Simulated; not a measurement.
Geometry optimisation, RKS B3LYP-D4/6-31G*.

Input:

```yaml
crystal:
  periodic: [false, false, false]
  atoms:
    - { symbol: B, position_ang: [-0.063161, 0.476033, -0.50199] }
    - { symbol: "N", position_ang: [0.023918, 0.01221, 2.197454] }
    - { symbol: H, position_ang: [-0.790066, -0.364515, 2.681639] }
    - { symbol: H, position_ang: [0.811752, -0.039405, 2.837136] }
    - { symbol: C, position_ang: [1.389688, 0.073456, -0.921466] }
    - { symbol: H, position_ang: [1.587022, -0.988906, -0.747961] }
    - { symbol: H, position_ang: [1.514126, 0.241722, -2.000255] }
    - { symbol: H, position_ang: [2.153643, 0.665699, -0.406671] }
    - { symbol: H, position_ang: [-1.039935, -0.182707, -0.733439] }
    - { symbol: F, position_ang: [-0.289161, 1.687703, 0.013077] }
    - { symbol: H, position_ang: [-0.168724, 1.017008, 2.025376] }
basis:
  gaussian: { orbitals: "6-31G*" }
hamiltonian:
  xc: b3lyp
  dispersion: d4
relax:
  f_tol: 0.03
  max_steps: 50
```

Launched with:

```bash
$ dft run input.yaml --threads 1 --pin off --max-ram 2048MiB --backend cpu --events-out ev --progress --plain --runs-dir out
```

Question: Where does it end, and by what steps?

Answer: The run converged. After 15 steps the energy has fallen by 0.582 eV; H3 moved furthest, 1.17 Å. Joined: B1–N2 (2.74 → 1.71 Å).

| step | energy less start (eV) | largest force component (eV/Å) | accepted |
| --- | --- | --- | --- |
| 0 | 0.0000 | 0.823 | yes |
| 1 | -0.0718 | 0.843 | yes |
| 2 | -0.1738 | 1.059 | yes |
| 3 | -0.3288 | 0.816 | yes |
| 4 | -0.4790 | 1.046 | yes |
| 5 | -0.5136 | 0.706 | yes |
| 6 | -0.5315 | 0.149 | yes |
| 7 | -0.5450 | 0.415 | yes |
| 8 | -0.4922 | 1.212 | no |
| 9 | -0.5616 | 0.096 | yes |
| 10 | -0.5710 | 0.063 | yes |
| 11 | -0.5662 | 0.611 | no |
| 12 | -0.5767 | 0.042 | yes |
| 13 | -0.5797 | 0.139 | yes |
| 14 | -0.5812 | 0.115 | yes |
| 15 | -0.5821 | 0.008 | yes |

```xyz
11
Properties=species:S:1:pos:R:3
B -0.041 0.556 0.004
N 0.031 0.242 1.681
H -0.023 -0.754 1.892
H 0.899 0.609 2.078
C 1.296 -0.069 -0.624
H 1.375 -1.158 -0.485
H 1.317 0.104 -1.708
H 2.214 0.384 -0.219
H -1.088 0.016 -0.310
F -0.103 1.954 -0.013
H -0.746 0.713 2.145
```

Whether the end is a true minimum wasn't checked by a vibrational analysis.

Run time: 52 s on 1 thread of Arm Neoverse V2 (shared host), peak memory 0.16 GiB.
